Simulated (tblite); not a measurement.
Structures optimised with GFN2-xTB, isolated species. One conformer each, none proved a minimum here. Atom numbers follow the mapped SMILES. Open shells are treated by occupation alone.

Problem. Order the C–C distances, shortest first.
A. C1–C2 in `[CH3:1][C:2](=[O:3])[NH:4][SiH2:5][CH2:6][CH2:7][SiH3:8]` with C1–C2–N4–Si5 180°, C2–N4–Si5–C6 178°, N4–Si5–C6–C7 -178°, Si5–C6–C7–Si8 -70°
B. C3–C4 in `[O:1]=[SH:2]/[CH:3]=[CH:4]/[CH:5]([SiH3:6])[SiH3:7]` with O1–S2–C3–C4 -6°, C3–C4–C5–Si6 94°
C. C2–C3 in `[CH2:1]=[CH:2][CH:3][CH2:4][Cl:5]` (doublet state) with C1–C2–C3–C4 -178°, C2–C3–C4–Cl5 99°

Solution. B (1.322 Å), C (1.384 Å), A (1.509 Å).

- 1.322 Å: drawn double, both ends alkene CH carbon
- 1.384 Å: drawn single in one of several resonance forms, both ends carbon bonded to 2 C and H
- 1.509 Å: drawn single, methyl carbon next to a carbonyl to amide carbonyl carbon

All values are computed, not measured.

Time and hardware: 3 timed runs behind this (GFN2-xTB geometry optimisation; inputs of 11 to 21 atoms) took 0.36 to 1.6 s of wall time each, on one thread of various Arm Neoverse and Intel Xeon processors. The hosts were shared with other jobs, which can slow a run.
